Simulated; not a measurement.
Reactions of `CC(O)(O)[TeH]`.

Computed with an electronic-structure code on PBE0-D4/def2-TZVP structures; ΔE is electronic, products minus reactants. CCSD(T)/CBS adds triple-zeta CCSD(T) − MP2 to the extrapolated MP2 energy (def2 sets, frozen cores). This one scheme is used for every species. Elements past krypton have def2 core potentials. For Ge, Se, Te outer-core shells are correlated without core-valence functions, which leaves a few kJ/mol of doubt a bond. Scalar relativity is left out up to krypton. Each species was taken in one conformer, which may not be the lowest.

```tsv
reaction	CCSD/CBS(def2) (eV)	MP2/CBS(def2) (eV)
`CC(O)(O)[TeH]` + `C=[Se]` → `[Se]=C[TeH]` + `CC(O)O`	-0.43	-0.49
`CC(O)(O)[TeH]` + `[SiH3][SeH]` → `[SeH][SiH2][TeH]` + `CC(O)O`	-1.19	-1.16
`CC(O)(O)[TeH]` + `[NH2][GeH]([OH])[SH]` → `[NH2][GeH]([SH])[TeH]` + `CC(O)(O)O`	-0.50	-0.42
`CC(O)(O)[TeH]` + `C#CN` → `NC#C[TeH]` + `CC(O)O`	-0.33	-0.27
`CC(O)(O)[TeH]` + PH₃ → `P[TeH]` + `CC(O)O`	-0.86	-0.80
`CC(O)(O)[TeH]` + H₂O → `CC(O)(O)O` + H₂Te	-0.16	0.05
`CC(O)(O)[TeH]` + `C1[O][AlH][SiH2]1` → `[TeH]C1[O][AlH][SiH2]1` + `CC(O)O`	-0.29	-0.29
`CC(O)(O)[TeH]` + `F[SiH3]` → `F[SiH2][TeH]` + `CC(O)O`	-1.17	-1.10
```

(1) Give the CCSD(T)/CBS values in the same order. (Estimate.)

Largest T1 diagnostic: 0.016, for `C1[O][AlH][SiH2]1`.

## Answers

(1) The program gave: -0.43, -1.14, -0.45, -0.29, -0.80, -0.09, -0.28, -1.11 eV.

Wall times of runs on species here (3 to 11 atoms): PBE0-D4/def2-TZVP relaxation (19 runs), 0.8 to 80 s each; PBE0-D4/def2-TZVP vibrational analysis (17 runs), 0.8 s to 3.1 min each. They ran on 2 to 4 threads of various AMD EPYC, Arm Neoverse and Intel Xeon processors (where recorded). Some hosts were shared, and the program was a development build.
